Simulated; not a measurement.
C$_{2}$H$_{5}$AsO$_{2}$ (`O[As]1CCO1`), 10 atoms. Charge 0, multiplicity 1. Correlated methods include outer-core shells of As, which these sets cover unevenly. Scalar relativity is left out up to krypton. All runs use 4 threads of a server CPU on a shared host. Correlated methods freeze the cores.

Problem. Give the basis size and wall time and peak host memory of each of these runs. RKS ωB97M-V/def2-TZVPP energy and forces; RKS HSE06 (plane-wave form)-D4/def2-TZVPP energy; RHF-CCSD(T)/def2-TZVPP energy; RKS PBE0-D4/def2-TZVP relaxation (10 steps); RHF-MP2/def2-QZVPP energy; RKS PBE0-D4/def2-TZVP frequencies; RKS BHLYP-D4/def2-TZVPP energy; RKS PBE0-D4/def2-QZVPP energy; RKS PBE0-D4/def2-TZVPP energy; RHF-CCSD(T)/def2-SVP energy; RKS ωB97M-V/def2-QZVPP energy; RKS PBE0-D4/def2-SVP energy. (An estimate is asked.)

Solution. The calculation gave: Other jobs shared the machine, so times are rough.

```json
{"level": "RKS PBE0-D4/def2-SVP", "job": "energy", "functions": "113", "wall time": "1.9 s", "peak host memory (GiB)": "0.26"}
{"level": "RKS PBE0-D4/def2-TZVPP", "job": "energy", "functions": "242", "wall time": "4.1 s", "peak host memory (GiB)": "0.65"}
{"level": "RKS BHLYP-D4/def2-TZVPP", "job": "energy", "functions": "242", "wall time": "4.4 s", "peak host memory (GiB)": "0.7"}
{"level": "RKS HSE06 (plane-wave form)-D4/def2-TZVPP", "job": "energy", "functions": "242", "wall time": "4.6 s", "peak host memory (GiB)": "0.69"}
{"level": "RKS PBE0-D4/def2-QZVPP", "job": "energy", "functions": "467", "wall time": "11 s", "peak host memory (GiB)": "1.8"}
{"level": "RHF-CCSD(T)/def2-SVP", "job": "energy", "functions": "113", "wall time": "11 s", "peak host memory (GiB)": "0.61"}
{"level": "RKS ωB97M-V/def2-TZVPP", "job": "energy and forces", "functions": "242", "wall time": "13 s", "peak host memory (GiB)": "0.92"}
{"level": "RKS ωB97M-V/def2-QZVPP", "job": "energy", "functions": "467", "wall time": "23 s", "peak host memory (GiB)": "2.1"}
{"level": "RHF-MP2/def2-QZVPP", "job": "energy", "functions": "467", "wall time": "31 s", "peak host memory (GiB)": "3.1"}
{"level": "RKS PBE0-D4/def2-TZVP", "job": "relaxation (10 steps)", "functions": "202", "wall time": "54 s", "peak host memory (GiB)": "0.59"}
{"level": "RKS PBE0-D4/def2-TZVP", "job": "frequencies", "functions": "202", "wall time": "3.2 min", "peak host memory (GiB)": "0.62"}
{"level": "RHF-CCSD(T)/def2-TZVPP", "job": "energy", "functions": "242", "wall time": "4 min", "peak host memory (GiB)": "5.2"}
```

Hardware for the timed runs behind this: 4 threads of AMD EPYC 7R43. The machines were shared, and the program was a development build.
